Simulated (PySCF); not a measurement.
# Multinuclear NMR of C₈H₁₄Si

Geometry:
```csv
atom,x (Å),y (Å),z (Å)
C1,4.416,-0.568,-0.301
C2,2.972,-0.549,-0.368
C3,1.769,-0.506,-0.402
C4,0.365,-0.530,-0.490
C5,-0.447,0.367,0.084
Si6,0.186,1.810,1.117
C7,-1.950,0.242,-0.039
C8,-2.418,-0.154,-1.439
C9,-2.455,-0.762,1.001
H10,4.810,0.442,-0.424
H11,4.740,-0.953,0.667
H12,4.822,-1.205,-1.087
H13,-0.027,-1.355,-1.077
H14,1.548,1.581,1.590
H15,-0.714,1.975,2.266
H16,0.126,3.030,0.304
H17,-2.389,1.220,0.196
H18,-2.148,-1.181,-1.671
H19,-3.502,-0.071,-1.504
H20,-1.976,0.500,-2.189
H21,-3.541,-0.836,0.965
H22,-2.161,-0.451,2.001
H23,-2.034,-1.747,0.810
```

Averaged over atoms made equivalent by symmetry, fast rotation or ring inversion, one conformer, relativity neglected, gas phase. Geometry: GFN2-xTB; shielding tensors at PBE0/pcSseg-1 (GIAO); PySCF 2.14.

Problem. Predict the ²⁹Si NMR data.

Solution. 
```csv
atoms,environment,σ (ppm),δ (ppm)
Si6,"silicon bonded to C, 3 H",430.2,-73.6
```

Shieldings were converted by a linear fit to measured shifts: ²⁹Si (scatter 8.9 ppm rms, 25.8 ppm with the 6 outliers that the fit left out vs TMS, solution or neat liquid). A few per cent of atoms miss by over 2 rms, more outside the fitted compound classes.

On a 500 MHz spectrometer ²⁹Si resonates near 99.3 MHz, so 1 ppm is 99.3 Hz.

The PBE0/pcSseg-1 NMR shielding run behind this (23 atoms in its input) took 93 s (wall time) on one thread of Arm Neoverse N1, with a peak memory of 1.1 GiB. The host was shared, so the time is rough.
